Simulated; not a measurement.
The numbers below are computed, except where a source is named.
All-electron atom: the barium ion Ba3+ in [Kr] 4d10 5s1.75 5p5 4f0.25 (fractional occupations, a model configuration). Level of theory: scalar-relativistic Kohn-Sham, XLYP, spin-polarised, spherical densities, finite nucleus; open shells are filled with parallel spins first (spin-orbit coupling, left out, can overturn this in heavy ions); Fermi nuclear charge, rms radius 4.8378 fm (a radial shooting solver on a logarithmic mesh with Libxc functionals).

X-ray form factor f0, the Fourier transform of the density (f0(0) = 53):

sin(theta)/lambda (1/angstrom),f0 (electrons)
0.05,52.308
0.1,50.394
0.15,47.665
0.2,44.588
0.25,41.534
0.3,38.706
0.4,33.895
0.5,29.966
0.6,26.636
0.8,21.523
1,18.204
1.25,15.434
1.5,13.139
2,9.185

Time and hardware: the calculation behind this took 0.34 s of wall time on one thread of Arm Neoverse N1. The host was shared with other jobs.
